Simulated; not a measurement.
Final energies of TiO in kcal/mol relative to the state "triplet", each level at its own relaxed geometry (unnamed code in def2-TZVP; open shells unrestricted; singlets unrestricted at PBE, unrestricted at r2SCAN, unrestricted at B3LYP (VWN5), unrestricted at PBE0). These are local relaxations, not a global search.

A dagger marks a broken-symmetry M_S = 0 solution, which mixes the singlet with higher spin states; where it is the zero, the whole column rests on it.

The multiplicity alone is fixed; the levels may sit in different spatial states of the open shells.

The structure taken as zero, at PBE0/def2-TZVP:

```xyz
2

Ti     0.0240     0.0109    -0.7993
O     -0.0240    -0.0109     0.7993
```
Charge 0, spin multiplicity 3.

```json
[
 {"state": "triplet", "ends at PBE0 as": "bonds of the start (C∞v)", "PBE": "0.0", "r2SCAN": "0.0", "B3LYP (VWN5)": "0.0", "PBE0": "0.0"},
 {"state": "quintet", "ends at PBE0 as": "bonds of the start (C∞v)", "PBE": "83.1", "r2SCAN": "73.4", "B3LYP (VWN5)": "70.8", "PBE0": "69.0"},
 {"state": "singlet", "ends at PBE0 as": "bonds of the start (C∞v)", "PBE": "7.4†", "r2SCAN": "10.7†", "B3LYP (VWN5)": "5.8†", "PBE0": "7.7†"}
]
```

singlet at PBE0: With <S²> = 1.00, this M_S = 0 solution mixes singlet and triplet and is not a pure singlet.
